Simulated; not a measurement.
Program: an electronic-structure code. Geometries: PBE0-D4/def2-TZVP. ΔE: electronic, gas phase. CBS: MP2 limit from def2 TZ/QZ plus the TZ coupled-cluster correction, frozen cores. DFT in def2-TZVPP. def2 core potentials past Kr. For Cd outer-core shells are correlated without core-valence functions, which leaves a few kJ/mol of doubt a bond. One conformer a species, not always the lowest.

Reaction (redistribution): `O=C[SiH](O)Cl` + `[OH][Cd][OH]` → `O=C[SiH](O)O` + `[OH][Cd][Cl]`

(1) Is it downhill or uphill in electronic energy at CCSD(T)/CBS, and by how much? (Estimate.)

(2) What do these levels give: PBE0-D4, r2SCAN0-D4, PBE, CAM-B3LYP, CCSD/def2-TZVPP, CCSD(T)/def2-TZVPP? (Estimate.)

Largest T1 diagnostic among the species: 0.017.

Answers

(1) The program gave: Downhill: ΔE = -120.2 kJ/mol.

(2) The program gave: PBE0-D4 -117.7, r2SCAN0-D4 -126.0, PBE -103.8, CAM-B3LYP -124.3, CCSD/def2-TZVPP -124.5, CCSD(T)/def2-TZVPP -119.1 kJ/mol.

From PBE to PBE0 (25 % exact exchange), in def2-TZVPP and without D4, ΔE moves by −15.0 kJ/mol. Leaving LDA and LC-ωPBE aside and taking each functional with its dispersion term where it has one, the values, not all of them listed here, spread over 33.7 kJ/mol, from BHLYP-D4 to revPBE-D4. LDA lies −5.2 kJ/mol from PBE without D4. In def2-TZVPP, CCSD(T) changes the Hartree–Fock value by +35.8 kJ/mol (the triples alone add +5.4 kJ/mol) and MP2 changes it by +39.9 kJ/mol.

Wall times of runs on species here (4 to 9 atoms): revPBE-D4/def2-TZVPP single point (4 runs), 0.35 to 2.4 s each; PBE0-D4/def2-TZVP vibrational analysis (4 runs), 11 s to 2.1 min each. They ran on 2 to 4 threads of various AMD EPYC, Arm Neoverse and Intel Xeon processors (where recorded). Some hosts were shared, so the times are rough. The program was a development build.
